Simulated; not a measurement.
Reaction (hydrogenolysis of the Al–I bond): `C[CH2][AlH][I]` + H₂ → `C[CH2][AlH2]` + HI

Program: an electronic-structure code. Geometries: PBE0-D4/def2-TZVP. ΔE: electronic, gas phase. CCSD(T)/CBS adds triple-zeta CCSD(T) − MP2 to the extrapolated MP2 energy (def2 sets, frozen cores). This one scheme is used for every species. DFT in def2-TZVPP. B3LYP here is the variant with VWN-RPA as its local correlation; programs differ in this. def2 core potentials past Kr. For I outer-core shells are correlated without core-valence functions, which leaves a few kJ/mol of doubt a bond. One conformer a species, not always the lowest.

`C[CH2][AlH][I]`:

```xyz
10

C     1.107   -0.655    0.323
C    -0.340   -0.627   -0.159
Al   -1.202    1.114   -0.329
I     0.065    3.160    0.288
H     1.212   -0.198    1.309
H     1.491   -1.677    0.392
H     1.766   -0.102   -0.350
H    -0.433   -1.116   -1.139
H    -0.982   -1.224    0.504
H    -2.684    1.324   -0.838
```

H₂:

Cartesian coordinates in Å:
```
H 0.114 -0.317 0.160
H -0.114 0.317 -0.160
```

`C[CH2][AlH2]`:

Cartesian coordinates in Å:
```
C -0.347 0.667 -1.101
C -0.171 -0.573 -0.227
Al 0.582 -0.300 1.560
H -0.772 0.427 -2.080
H 0.605 1.175 -1.277
H -1.010 1.400 -0.632
H 0.463 -1.313 -0.736
H -1.131 -1.093 -0.100
H 0.784 -1.543 2.533
H 0.998 1.153 2.060
```

HI:

Cartesian coordinates in Å:
```
I 0.207 -0.725 0.283
H -0.207 0.725 -0.283
```

CCSD(T)/CBS gives +154.0 kJ/mol.

**Question.** Another level gave +145.6 kJ/mol. Which?
A. B3LYP/def2-TZVPP
B. MP2/def2-TZVPP
C. CCSD/def2-TZVPP
D. CCSD(T)/def2-TZVPP

**Answer.** D. CCSD(T)/def2-TZVPP 145.6, CCSD/def2-TZVPP 141.4, MP2/def2-TZVPP 160.4, B3LYP 135.7 kJ/mol.

Largest T1 diagnostic among the species: 0.009.

In def2-TZVPP, CCSD(T) changes the Hartree–Fock value by +10.5 kJ/mol (the triples alone add +4.2 kJ/mol) and MP2 changes it by +25.3 kJ/mol. The D4 term adds +8.7 kJ/mol with B3LYP and +5.0 kJ/mol with PBE0; it sums over pairs of atoms, weighted by their polarisabilities, and B3LYP, whose exchange is more repulsive, gets the larger term.

CCSD(T)/CBS has its own doubt, a few kJ/mol and more with outer-core shells, so smaller differences from it don't rank the levels.

Wall-clock times of runs on species here (2 to 10 atoms): PBE0-D4/def2-TZVPP single point (4 runs), 0.05 to 3.2 s each on 2 to 4 threads; PBE0-D4/def2-TZVP vibrational analysis (3 runs), 0.15 to 58 s each on 2 threads; CCSD(T)/def2-TZVPP single point (4 runs), 0.1 s to 3 min each on 2 to 4 threads; PBE0-D4/def2-TZVP relaxation (4 runs), 0.15 to 44 s each on 2 to 4 threads. The processor was Arm Neoverse V1 (where recorded). Some hosts were shared with other jobs. The program was a development build.
